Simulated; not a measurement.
Basis-set extrapolation for `C#C[SiH](OC)OC` (PBE0-D4/def2-TZVP geometry, frozen core). Multiplicity 1, RHF reference.

```tsv
	def2-TZVPP	def2-QZVPP
HF	-594.958358	-594.982248
MP2 correlation	-1.232051	-1.321099
CCSD(T) correlation	-1.329561	not run
```

Energies in hartree. Use E(X) = E(∞) + A·exp(−7.88·√X) for Hartree–Fock and E(X) = E(∞) + B·X^(−2.97) for correlation, with X = 3 and 4, and add CCSD(T) minus MP2 of the smaller set to the MP2 limit.

Task: What is the CCSD(T) energy at the basis-set limit?

Result: HF limit: -594.982248 + (-0.023890) × 0.13774 = -594.98554. MP2 limit: -1.321099 + (-0.089048) × 0.74074 = -1.38706. Higher-order term: -1.329561 − (-1.232051) = -0.09751. Total: -596.47011 hartree, 478.3 kJ/mol below CCSD(T)/def2-TZVPP.

Wall time of a run on this molecule: PBE0-D4/def2-TZVP relaxation, 25 s. It ran on one NVIDIA H100 GPU, with 2 threads of AMD EPYC 7R13. Shared host and GPU; development build.
